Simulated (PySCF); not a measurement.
**Correlation energy of Ac (actinium, neutral)**

[Rn] 5f1 7s2, 2F determinant (an excited configuration). Computed with PySCF 2.14 in cc-pVDZ-X2C, with the spin-free X2C one-electron Hamiltonian (Gaussian nucleus). Frozen: [Kr] 4d10 4f14; 29 electrons correlated.

```
  level  correlation energy (mhartree)
   CCSD                        -469.93
    (T)                         -13.15
CCSD(T)                        -483.08
```

Diagnostics: T1 = 0.0089, D1 = 0.0462, largest double amplitude 0.071.

Question: Is a single reference adequate?

Answer: Mostly. T1 lies below 0.03, but a double amplitude of this size points to a near-degeneracy that CCSD handles and MP2 describes poorly.

This basis was not built for core-valence correlation, so the inner-shell part is incomplete.
